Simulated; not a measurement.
Values are calculated unless marked as measured or tabulated.
All-electron atom: Cf3+ in [Rn] 5f9 (the NIST ground configuration).

Level of theory: scalar-relativistic Kohn-Sham, BLYP, spin-unpolarised, spherical densities, finite nucleus; Fermi nuclear charge, rms radius 5.84 fm (estimated from 0.836 A^(1/3) + 0.57 fm) (a radial shooting solver on a logarithmic mesh with Libxc functionals).

Energy parts (eV):
| part | energy |
|---|---|
| total | -895599.40 |
| kinetic | 1082620.70 |
| electron-nucleus | -2291360.54 |
| Hartree | 327568.37 |
| exchange-correlation | -14427.92 |

Orbitals (lengths in bohr, moments of r in powers of bohr; r(90%) holds 90 % of the orbital's charge):
| orbital | occ. | eigenvalue (eV) | r(90%) | <r^4> |
|---|---|---|---|---|
| 1s | 2 | -135526.5 | 0.0231 | 1.389e-07 |
| 2s | 2 | -25999.80 | 0.0815 | 0.00001840 |
| 2p | 6 | -21100.25 | 0.0809 | 0.00001794 |
| 3s | 2 | -6717.520 | 0.198 | 0.0006470 |
| 3p | 6 | -5377.008 | 0.210 | 0.0008121 |
| 3d | 10 | -4322.992 | 0.198 | 0.0006329 |
| 4s | 2 | -1794.273 | 0.413 | 0.01266 |
| 4p | 6 | -1357.421 | 0.453 | 0.01817 |
| 4d | 10 | -956.1935 | 0.479 | 0.02240 |
| 4f | 14 | -545.2487 | 0.485 | 0.02335 |
| 5s | 2 | -431.3797 | 0.830 | 0.2099 |
| 5p | 6 | -292.0740 | 0.946 | 0.3531 |
| 5d | 10 | -156.0875 | 1.12 | 0.6855 |
| 5f | 9 | -32.6583 | 1.79 | 4.779 |
| 6s | 2 | -84.3900 | 1.83 | 4.900 |
| 6p | 6 | -51.2544 | 2.30 | 12.23 |

The highest occupied level is 5f at -32.658 eV. The density falls to 0.001 e/bohr^3 at r = 3.39 bohr. Summed over all electrons, <r^2> = 49.37 bohr^2, which gives a Langevin (diamagnetic) susceptibility term of -39.1 x 10^-6 cm^3/mol. The electron density at the nucleus is 1.15e+07 e/bohr^3 (large components only).

Cost: the run behind this needed 0.19 s (wall time) on one thread (processor not recorded).
